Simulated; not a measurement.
Values are calculated unless marked as measured or tabulated.
Valence configurations of neutral livermorium (all share [Rn]). Code: a radial shooting solver on a logarithmic mesh with Libxc functionals. Model: scalar-relativistic Kohn-Sham, PBE, spin-polarised, spherical densities, finite nucleus; open shells are filled with parallel spins first (spin-orbit coupling, left out, can overturn this in heavy ions); Fermi nuclear charge, rms radius 6.12 fm (estimated from 0.836 A^(1/3) + 0.57 fm). Energies are relative to 5f14 6d10 7s2 7p4; eigenvalues in eV for spin up.

5f14 6d10 7s2 7p4: E (eV) 0.000; moment (Bohr magnetons) 2; e(5f) -125.80; e(6d) -26.434; e(7p) -5.651; e(7s) -21.753
5f14 6d9 7s2 7p5: E (eV) 22.610; moment (Bohr magnetons) 2; e(5f) -130.64; e(6d) -30.106; e(7p) -6.401; e(7s) -23.923
5f13 6d10 7s2 7p5: E (eV) 126.51; moment (Bohr magnetons) 2; e(5f) -138.54; e(6d) -31.304; e(7p) -6.401; e(7s) -24.147
5f14 6d10 7s1 7p5: E (eV) 16.652; moment (Bohr magnetons) 2; e(5f) -128.14; e(6d) -28.567; e(7p) -6.361; e(7s) -23.359
5f13.5 6d9 7s2 7p5.5: E (eV) 86.313; moment (Bohr magnetons) 2; e(5f) -137.00; e(6d) -32.518; e(7p) -6.753; e(7s) -25.081
5f14 6d9.5 7s2 7p4.5: E (eV) 11.065; moment (Bohr magnetons) 2; e(5f) -128.23; e(6d) -28.285; e(7p) -6.035; e(7s) -22.855
5f13 6d9.5 7s2 7p5.5: E (eV) 139.35; moment (Bohr magnetons) 2; e(5f) -140.97; e(6d) -33.132; e(7p) -6.753; e(7s) -25.196
5f14 6d8 7s2 7p6: E (eV) 47.097; moment (Bohr magnetons) 2; e(5f) -135.43; e(6d) -33.679; e(7p) -7.093; e(7s) -25.976
5f13.5 6d10 7s2 7p4.5: E (eV) 61.938; moment (Bohr magnetons) 2; e(5f) -132.16; e(6d) -28.868; e(7p) -6.035; e(7s) -22.964
5f14 6d10 7p6: E (eV) 34.372; moment (Bohr magnetons) 0; e(5f) -130.33; e(6d) -30.183; e(7p) -6.659

A standard periodic table (an extrapolation for this element) lists [Rn] 5f14 6d10 7s2 7p4 as the ground configuration; this level of theory agrees among the configurations tried. The energies are those of spherical high-spin densities, not of single terms.

Timing: 10 timed runs behind this took 0.39 to 0.47 s of wall time each (median 0.41 s), on one thread (processor not recorded).
